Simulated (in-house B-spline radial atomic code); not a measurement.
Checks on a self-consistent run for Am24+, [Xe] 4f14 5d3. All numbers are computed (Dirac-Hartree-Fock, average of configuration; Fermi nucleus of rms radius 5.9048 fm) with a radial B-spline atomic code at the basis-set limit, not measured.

| orbital | q | ε (Eh) | <1/r> | <r²> | small-component weight |
| --- | --- | --- | --- | --- | --- |
| 1s1/2 | 2 | -4649.07962 | 129.763 | 0.000239039 | 0.13722 |
| 2s1/2 | 2 | -903.97789 | 33.061 | 0.00349905 | 0.032576 |
| 2p1/2 | 2 | -872.53327 | 32.9981 | 0.00239814 | 0.032722 |
| 2p3/2 | 4 | -707.16687 | 23.6447 | 0.0035557 | 0.027311 |
| 3s1/2 | 2 | -249.82950 | 12.0058 | 0.0225978 | 0.011267 |
| 3p1/2 | 2 | -235.53421 | 11.9053 | 0.0202629 | 0.011219 |
| 3p3/2 | 4 | -196.67797 | 9.43746 | 0.0262866 | 0.0096475 |
| 3d3/2 | 4 | -174.33537 | 9.31825 | 0.019698 | 0.0094976 |
| 3d5/2 | 6 | -166.64953 | 8.83586 | 0.0212931 | 0.0091081 |
| 4s1/2 | 2 | -82.05189 | 5.15465 | 0.103435 | 0.004142 |
| 4p1/2 | 2 | -75.48272 | 5.04555 | 0.102761 | 0.0040438 |
| 4p3/2 | 4 | -64.97665 | 4.22902 | 0.12776 | 0.0034891 |
| 4d3/2 | 4 | -54.51650 | 4.04507 | 0.12596 | 0.0032612 |
| 4d5/2 | 6 | -52.58103 | 3.87783 | 0.133764 | 0.0031203 |
| 4f5/2 | 6 | -38.87866 | 3.62848 | 0.122708 | 0.0027773 |
| 4f7/2 | 8 | -38.36215 | 3.5659 | 0.126315 | 0.002719 |
| 5s1/2 | 2 | -33.86559 | 2.39441 | 0.406591 | 0.0014753 |
| 5p1/2 | 2 | -30.94357 | 2.30918 | 0.427928 | 0.0014068 |
| 5p3/2 | 4 | -27.98591 | 2.02519 | 0.511758 | 0.0012369 |
| 5d3/2 | 1.2 | -23.80914 | 1.88034 | 0.572889 | 0.001106 |
| 5d5/2 | 1.8 | -23.30857 | 1.82331 | 0.60014 | 0.0010671 |

Electron-electron repulsion V_ee = 9171.8410 hartree.

What total energy follows from the eigenvalues?

The eigenvalues count the repulsion twice, so E = Σqε - V_ee = -21095.312 - 9171.841 = -30267.153 hartree; the run printed -30267.153.

Does the Dirac virial theorem hold?

For a point nucleus E = -2c²Σq·w, with w the small-component weight. Here Σq·w = 0.80495 and c = 137.0360, so the ratio E/(-2c²Σq·w) is 1.001159; the finite nucleus accounts for the departure from 1.

What diamagnetic shielding (Lamb formula) and susceptibility (Langevin formula) do the radii give?

σ = (α²/3)Σq<1/r> = 812.191/(3·137.036²) = 14417 ppm, and χ = -0.79199×10⁻⁶·Σq<r²> = -7.828×10⁻⁶ cm³/mol with Σq<r²> = 9.8843 bohr². Both are non-relativistic formulas without the paramagnetism of open shells; for so heavy an element the full relativistic shielding is larger by tens of per cent.

The calculation behind this needed 1 s of wall time on one thread (processor not recorded).
